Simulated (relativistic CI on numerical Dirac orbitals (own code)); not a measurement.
Method of calculation: Dirac-Coulomb-Breit CI, KLI orbitals optimised for each configuration, model QED (radiative potential, 1s self-energy scaled to tabulated hydrogen-like ionisation energies up to Z = 110 and extrapolated), unscaled Slater integrals (own radial code, finite nucleus).

The strongest absorption lines from the ground level of an ion, among the configurations computed and to levels below about 3110 eV (vacuum wavelength in nm, gf): 0.65709 (0.0021), 0.66995 (0.00041), 0.96976 (0.83), 0.97133 (1.5), 0.98666 (0.021), 1.0005 (0.6), 1.0315 (0.21), 1.0401 (0.0021).

(1) Which ion is it?
A. Ts⁹²⁺
B. Ts⁹⁴⁺
C. Md⁷⁸⁺
D. Mt⁸⁶⁺

## Answers

(1) B. Ts⁹⁴⁺ has 23 electrons and the ground level 3s2.3p6.3d5 2D_5/2; the strongest line goes to 3s2.3p5.3d6 2D°_5/2. The pattern of lines fixes the number of electrons, and along that sequence the line energies rise steadily with the charge (about as its square where n changes within one kind of shell, about linearly where n is kept but much faster in heavy ions where fine structure, which grows about as Z⁴, sets the gap, and irregularly where shells cross), which fixes Z. Configurations outside the model, such as inner-shell arrays, can give stronger lines. At this charge energies of transitions that change n are usually good to better than 1 %, and those within a shell (Δn = 0) to a few per cent.

LS names give the leading component of a level, which can be under half, so a name can repeat, a term be missing and a line seem to break the LS rules.

The run behind this needed 0.9 s of wall time on one thread (processor not recorded).
